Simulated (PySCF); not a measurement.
Field gradients from PBE0/pcSseg-1 densities (PySCF, non-relativistic) at GFN2-xTB geometries, isolated species, one conformer each; χzz is the principal value of largest magnitude, with Q(14N) = 0.02044 b. GFN2-xTB bond lengths can be off by several hundredths of an ångström, more for odd bonds, and the gradients follow them. These gradients aren't converged with respect to the basis.

Task: Rank these 14N sites by the size of the quadrupole coupling, smallest first.
A. The two-coordinate ring nitrogen of `C=Cc1c[n-]c(C)c1`
B. N7 (pyridine-type nitrogen) in `[SiH3:1][c:2]1[n:3][cH:4][n:5]([SiH3:6])[n:7]1`
C. The nitrogen bonded to 2 Si of `C=C(F)[SiH2][N-][SiH3]`
D. N7 (two-coordinate ring nitrogen) in `[CH3:1][CH2:2][c:3]1[cH:4][cH:5][c:6]2[n-:7][n:8][n:9][c:10]2[cH:11]1`
E. The nitrile nitrogen of `CP(CC#N)C(F)(F)F`
F. The cyano nitrogen of `C[C@H](F)C[SiH2]C#N`

Result: C (1.859 MHz), A (4.018 MHz), D (4.331 MHz), E (4.628 MHz), B (5.185 MHz), F (5.540 MHz).

All sites together:

```
nucleus                                                                                                        site  Vzz (au)     η  χzz (MHz)
    14N                                                                   the cyano nitrogen of C[C@H](F)C[SiH2]C#N    -1.154  0.01     -5.540
    14N                                                                    the nitrile nitrogen of CP(CC#N)C(F)(F)F    -0.964  0.04     -4.628
    14N  N7 (two-coordinate ring nitrogen) in [CH3:1][CH2:2][c:3]1[cH:4][cH:5][c:6]2[n-:7][n:8][n:9][c:10]2[cH:11]1    -0.902  0.44     -4.331
    14N                                                       the nitrogen bonded to 2 Si of C=C(F)[SiH2][N-][SiH3]     0.387  0.70      1.859
    14N                               N7 (pyridine-type nitrogen) in [SiH3:1][c:2]1[n:3][cH:4][n:5]([SiH3:6])[n:7]1    -1.080  0.56     -5.185
    14N                                                        the two-coordinate ring nitrogen of C=Cc1c[n-]c(C)c1    -0.837  0.13     -4.018
```

Run times: 6 timed runs behind this (PBE0/pcSseg-1 NMR shielding; inputs of 13 to 19 atoms) took 15 to 80 s of wall time each (median 46 s), on one thread of Arm Neoverse N1 or Arm Neoverse V1 (where recorded). Some hosts were shared with other jobs.
